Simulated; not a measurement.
The numbers below are computed, except where a source is named.
Species: Cl+. Configuration: [Ne] 3s2 3p4 (the NIST ground configuration).

Level of theory: non-relativistic Kohn-Sham, PBE, spin-polarised, spherical densities, point nucleus; open shells are filled with parallel spins first (a radial shooting solver on a logarithmic mesh with Libxc functionals).

Energy parts (hartree):
part                       energy
total                  -459.49057
kinetic                 458.95810
electron-nucleus      -1086.36009
Hartree                 195.55895
exchange-correlation    -27.64752

Orbitals (lengths in bohr, moments of r in powers of bohr; <r^-3> diverges for s and p1/2; r(90%) holds 90 % of the orbital's charge):
orbital	occ.	eigenvalue (hartree)	r(90%)	<r^2>	<r^-3>
1s up	1	-101.1918	0.163	0.01123	-
1s down	1	-101.1788	0.163	0.01123	-
2s up	1	-9.69432	0.698	0.2366	-
2s down	1	-9.68241	0.697	0.2364	-
2p up	3	-7.51480	0.676	0.2068	101.1
2p down	3	-7.49782	0.676	0.2066	101.0
3s up	1	-1.20725	2.24	2.564	-
3s down	1	-1.12429	2.27	2.608	-
3p up	3	-0.74630	2.62	3.375	8.641
3p down	1	-0.66880	2.69	3.538	8.433

The highest occupied level is 3p down at -18.199 eV. Virial ratio -V/T = 2.00116. For comparison, the ionisation energy in NIST's Atomic Spectra Database is 23.814 eV (measured). In exact Kohn-Sham theory the highest level is minus the ionisation energy, but local and semilocal functionals leave it too shallow, through self-interaction and a potential that decays too fast; potentials with the right tail come closer. The density falls to 0.001 e/bohr^3 at r = 3.56 bohr. The spin density at the nucleus is -0.1005 e/bohr^3 (1s -0.2366, 2s 0.1105, 3s 0.0256), a Fermi contact field of -5.27 T. The electron density at the nucleus is 3226 e/bohr^3.

Cost: the calculation behind this took 0.09 s of wall time on one thread of Arm Neoverse V2. The host was shared with other jobs, which can slow a run.
